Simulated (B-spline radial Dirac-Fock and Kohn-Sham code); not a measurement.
No⁺: non-radiative channels of the 1s vacancy

System: the No⁺ ion, [Rn] 5f13 7s2 (not the ground configuration).

Method: one-electron (LDA, Dirac) transition rates at Dirac-Fock energies. Computed with a radial B-spline solver. Kinetic energies are configuration averages from the vacuum level; the two-hole energies are estimated from single-hole states. The rates lack the Breit term, which in heavy atoms raises K-L1L1 and K-L1L2.

```tsv
transition	kinetic energy (eV)	width (meV)	share (%)
K-L1L1	90340.1	290	11.4
K-L1L2	91314.4	503	19.8
K-L1L3	97782.4	191	7.5
K-L2L3	98681.3	397	15.7
K-L3L3	105135.0	107	4.2
K-L1M1	112122.9	121	4.8
K-L1M2	112544.1	120	4.7
K-L2M1	113081.4	84.0	3.3
K-L2M3	115065.2	87.6	3.5
K-L3M2	119925.9	71.3	2.8
```

The listed channels hold 78 % of the non-radiative rate. Summed by principal shells, of 2.53 eV in all: KLL 59.6 %, KLM 26.0 %, KLN 7.1 %, KMM 2.7 %, KLO 1.9 %, KMN 1.5 %.
